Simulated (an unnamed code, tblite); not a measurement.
Forces on Cu(C2H4)(NH2) (C₂H₆CuN) at its PBE0-D4/def2-SVP geometry. The state is a singlet with charge 0.

The xTB rows come from tblite.

GFN1-xTB (tblite), largest force 0.49 eV/Å:

```xyz
10
positions Å, forces eV/Å
Cu    0.492   -0.061    0.186   -0.066    0.002   -0.025
C    -1.333   -0.540   -0.500   -0.020   -0.250   -0.007
C    -1.187    0.835   -0.452    0.031    0.252    0.011
H    -1.188   -1.093   -1.434   -0.242    0.225    0.253
H    -1.843   -1.084    0.302   -0.012    0.220   -0.351
H    -1.575    1.418    0.390   -0.059   -0.189   -0.367
H    -0.921    1.408   -1.347   -0.285   -0.185    0.239
N     2.151   -0.254    0.813    0.452   -0.042    0.171
H     2.412   -0.313    1.791    0.232   -0.016   -0.313
H     2.994   -0.316    0.251   -0.033   -0.016    0.388
```

GFN2-xTB (tblite), largest force 0.48 eV/Å:

```
Cu 0.250 -0.032 0.095
C 0.311 -0.345 0.119
C 0.374 0.268 0.140
H -0.236 0.268 0.321
H 0.038 0.263 -0.398
H -0.019 -0.239 -0.418
H -0.289 -0.234 0.304
N -0.159 0.023 -0.060
H -0.050 0.014 -0.275
H -0.219 0.013 0.173
```

PBE0-D4/def2-TZVP (unnamed code), largest force 0.50 eV/Å:

```
Cu -0.188 0.023 -0.071
C -0.051 0.087 -0.021
C -0.069 -0.071 -0.025
H -0.021 0.179 0.287
H 0.176 0.174 -0.230
H 0.133 -0.192 -0.245
H -0.060 -0.189 0.274
N 0.469 -0.052 0.177
H -0.117 0.021 -0.278
H -0.272 0.020 0.131
```

Wall-clock times with 10 atoms in the input: PBE0-D4/def2-TZVP single point in the unnamed code, 4.3 s on 4 threads, on Arm Neoverse V2. Each time covers all that its run computed. The hosts were shared, so the times are rough. The unnamed code was a development build.
